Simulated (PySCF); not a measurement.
# Simulated absorption spectrum

Compound: GeH2Me(OiPr), C₄H₁₂GeO.
SMILES: `CC([O][GeH2][CH3])C`

Theory: TDDFT B3LYP/def2-SVPD, vertical, gas phase, core orbitals frozen in the response (PySCF 2.14.0, density-fitted response routines). Isolated species at its PBE0-D3(BJ)/def2-SVP geometry (one conformer only). Relativistic effects, spin–orbit coupling among them, are left out although an element past zinc is present.

Computed states:

```
state  E (eV)       f
   S1    6.54  0.0055
   S2    6.74   0.014
   S3    7.03  0.0093
   S4    7.35   0.076
   S5    7.54   0.042
   S6    7.55  0.0095
   S7    7.78   0.050
   S8    7.91  0.0088
   S9    8.09  0.0013
  S10    8.10   0.022
  S11    8.23   0.038
  S12    8.28   0.011
  S13    8.38   0.011
  S14    8.42   0.017
  S15    8.47   0.020
```

Each state is given a Gaussian of 0.4 eV full width at half maximum, with ε(max) = 2.175×10⁸ f / Δν̃ (Δν̃ the width in cm⁻¹). The cross-section is σ = 3.8235×10⁻²¹ ε cm², given in Mb (10⁻¹⁸ cm²). The width is an assumption, not a result. The curve ends short of the highest state used, and states not computed would add to its high-energy end.

Question: What does the envelope look like, and where are its maxima?

Answer: 
```csv
λ (nm),σ (Mb)
157.5,19.24
158.4,20.36
159.3,21.59
160.3,23.00
161.2,24.30
162.1,25.64
163.1,27.17
164.0,28.48
164.9,29.58
165.9,30.29
166.8,30.26
167.7,29.45
168.7,27.61
169.6,25.22
170.5,22.32
171.5,18.84
172.4,15.75
173.3,12.92
174.3,10.27
175.2,8.39
176.1,6.99
177.1,5.94
178.0,5.36
178.9,5.04
179.9,4.91
180.8,4.91
181.7,4.95
182.6,4.99
183.6,4.99
184.5,4.92
185.4,4.77
186.4,4.51
187.3,4.20
188.2,3.84
189.2,3.41
190.1,3.00
191.0,2.59
192.0,2.15
192.9,1.79
193.8,1.46
194.8,1.14
195.7,0.89
196.6,0.69
197.6,0.50
198.5,0.37
199.4,0.27
200.4,0.18
201.3,0.13
202.2,0.09
203.2,0.05
204.1,0.04
205.0,0.02
206.0,0.01
206.9,0.01
207.8,0.00
208.8,0.00
```

Maxima: 183 nm (6.77 eV), ε about 1300, made up of S1 (11%), S2 (73%) and S3 (15%) (hardly more than a shoulder); 166 nm (7.45 eV), ε about 7900, made up of S4 (54%) and S5 (32%) (ε in L mol⁻¹ cm⁻¹; maxima over ε = 5, shares over 10%).

Question: On this curve, what absorbance would a 10⁻⁴ mol/L sample give at 193 nm over a 1 cm path?

Answer: 193 nm is 6.424 eV, where ε is about 460 L mol⁻¹ cm⁻¹, so A = ε c l ≈ 0.046 (Beer–Lambert, with the gas-phase spectrum and the assumed width).

Question: Coming from long wavelengths, where does ε first pass 100 L mol⁻¹ cm⁻¹?

Answer: At about 198 nm (6.25 eV), 0.29 eV below S1.

Question: What would ε be at 7.45 eV, the highest of these maxima, with half the width (0.2 eV)?

Answer: About 9330 L mol⁻¹ cm⁻¹ against 7940, a factor of about 1.2; a lone state at its own centre would give exactly 2.

Timing: the TDDFT B3LYP/def2-SVPD run behind this (18 atoms in its input) took 2.1 min (wall time) on one thread of AMD EPYC, with a peak memory of 1 GiB. The host was shared with other jobs, which can slow a run.
